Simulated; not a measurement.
Reactions of CH4ClFOSn (`[OH][SnH]([F])[CH2]Cl`).

Gas-phase electronic energies from the program, PBE0-D4/def2-TZVP geometries. CCSD(T)/CBS is the MP2 limit (def2-TZVPP, def2-QZVPP) plus CCSD(T) − MP2 in def2-TZVPP, frozen cores. This one scheme is used for every species. Elements past krypton have def2 core potentials. For Sn outer-core shells are correlated without core-valence functions, which leaves a few kJ/mol of doubt a bond. Each species was taken in one conformer, which may not be the lowest.

Task: Order these by ΔE at CCSD(T)/CBS, lowest first. (Estimate.)
A. `[OH][SnH]([F])[CH2]Cl` + H₂ → `[OH][SnH2][F]` + `CCl`
B. `[OH][SnH]([F])[CH2]Cl` + CH₄ → `[CH3][SnH]([OH])[F]` + `CCl`
C. `[OH][SnH]([F])[CH2]Cl` + H₂ → `[F][SnH2][CH2]Cl` + H₂O

Result: A (-34.5 kJ/mol), B (-10.6 kJ/mol), C (+10.4 kJ/mol).

Largest T1 diagnostic: 0.014, for `[OH][SnH2][F]`.

Wall times of runs on species here: PBE0-D4/def2-TZVP vibrational analysis (8 runs), 0.15 s to 2.9 min each. They ran on 2 to 4 threads of AMD EPYC 7R13 or Intel Xeon 6975P-C (where recorded). Some shared hosts; development build.
